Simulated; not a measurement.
Cl15+, configuration 1s1.75 2s0.25 (fractional occupations, a model configuration). All-electron calculation, scalar-relativistic Kohn-Sham, LDA (Slater exchange, Perdew-Wang correlation), spin-polarised, spherical densities, finite nucleus; open shells are filled with parallel spins first; Fermi nuclear charge, rms radius 3.3654 fm. Program: a radial shooting solver on a logarithmic mesh with Libxc functionals.

Unscreened Slater integrals over Kohn-Sham orbitals (cm^-1). They are taken over the spin-up orbitals.

F0(2s,2s): 533270
F0(2s,1s): 745210
G0(2s,1s): 75431
F0(1s,1s): 2299000

Run time: the calculation behind this needed 0.04 s of wall time on one thread (processor not recorded).
